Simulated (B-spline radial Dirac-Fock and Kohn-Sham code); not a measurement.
## X-ray scattering factor of I³¹⁺

System: iodine as I³¹⁺, [Ar] 3d4.

Calculated with a radial B-spline solver, using Dirac-Fock orbitals of the configuration average with a finite nucleus. f₀ is the Fourier transform of the spherical electron density, S the Waller-Hartree incoherent function, and s = sin θ/λ. The electron scattering factor follows from the Mott-Bethe formula f_e = 0.023934 Å⁻¹·(Z − f₀)/s².

| s (Å⁻¹) | f₀ | S | f_e (Å) |
| --- | --- | --- | --- |
| 0 | 22.000 | 0.000 | – |
| 0.09 | 21.929 | 0.068 | 91.811 |
| 0.11 | 21.893 | 0.101 | 61.530 |
| 0.14 | 21.828 | 0.164 | 38.065 |
| 0.17 | 21.746 | 0.240 | 25.883 |
| 0.21 | 21.615 | 0.364 | 17.033 |
| 0.25 | 21.457 | 0.513 | 12.079 |
| 0.3 | 21.224 | 0.730 | 8.450 |
| 0.37 | 20.836 | 1.091 | 5.623 |
| 0.45 | 20.310 | 1.574 | 3.864 |
| 0.54 | 19.628 | 2.192 | 2.739 |
| 0.66 | 18.597 | 3.109 | 1.890 |
| 0.8 | 17.272 | 4.258 | 1.336 |
| 0.97 | 15.582 | 5.684 | 0.952 |
| 1.17 | 13.619 | 7.299 | 0.689 |
| 1.43 | 11.318 | 9.180 | 0.488 |
| 1.73 | 9.202 | 10.982 | 0.350 |
| 2.1 | 7.409 | 12.719 | 0.247 |
| 2.55 | 6.118 | 14.310 | 0.173 |
| 3.09 | 5.193 | 15.753 | 0.120 |
| 3.76 | 4.301 | 17.128 | 0.082 |
| 4.56 | 3.332 | 18.341 | 0.057 |
| 5.53 | 2.408 | 19.326 | 0.040 |

f₀ starts at the number of electrons, 22, and has fallen to half at s ≈ 1.48 Å⁻¹. The sum of ⟨r²⟩ over the electrons is 1.201 bohr². For an ion f_e diverges as s goes to zero, because of the net charge.
